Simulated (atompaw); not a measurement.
**PBE PAW (atompaw) dataset for S (Z = 16), scalar-relativistic all-electron reference.**

The input file (atompaw 4.2.0.5):

```
S 16
GGA-PBE scalarrelativistic loggrid 1500 logderivrange -3 5 201
3 3 0 0 0 0
3 1 4
0 0 0
c
c
v
c
v
2
1.30 1.15 0.85 0.65
y
-0.45
n
y
3.2
n
y
0.4
y
1.8
n
modrrkj vanderbiltortho sinc
3 0 troulliermartins
1.30
1.30
1.20
1.30
1.30
1.20
PWSCFOUT
UPFDX 0.0125d0 UPFXMIN -7.d0 UPFZMESH 16.d0
END
```

Command:

```bash
atompaw < S.input > S.log
```

Output (summary file):

```
[... start of the log left out ...]
   Valence                  :      -65.99045122913230

 PAW parameters:
       lmax =            2
         rc =    1.3028105960524052
        irc =          985
   rc_shape =    1.1555296247335447
    rc_vloc =   0.85267004875066665
    rc_core =   0.64961468211823681
   Vloc: Norm-conserving Troullier-Martins with l= 3;e=   0.0000E+00
   Projector type: modified RKKJ projectors + Vanderbilt ortho.
   Sinc^2 compensation charge shape zeroed at   1.1555E+00

 Number of basis functions     6
 No.   n  nodes  l      Energy         Cp coeff         Occ
  1    3    2    0   -0.1268327E+01 -0.8488865E+00  0.2000000E+01
  2  999    3    0   -0.4500000E+00 -0.6489195E+01  0.0000000E+00
  3    3    1    1   -0.5151333E+00 -0.9898669E+00  0.4000000E+01
  4  999    2    1    0.3200000E+01  0.6576910E-01  0.0000000E+00
  5  999    0    2    0.4000000E+00 -0.3976113E+03  0.0000000E+00
  6  999    1    2    0.1800000E+01 -0.1983314E+02  0.0000000E+00

 Eigenvalues of overlap operator (in the basis of projectors):
    1       -1.86282675E+06
    2       -4.98853922E+00
    3       -4.80310463E-02
    4        1.14863151E+01
    5        1.82641994E+02
    6        6.49727301E+03

The overlap operator has at least one negative eigenvalue!
It might be not positive definite...
Program is stopping.
This probably means that your projectors are too similar
or that your PAW basis is incomplete.
Advice: try to change your input parameters (f.i. : reference energies).
```

The run stopped because the overlap operator built from these waves and projectors is not positive definite.

The run took about 1.4 s on one core of a shared server CPU.
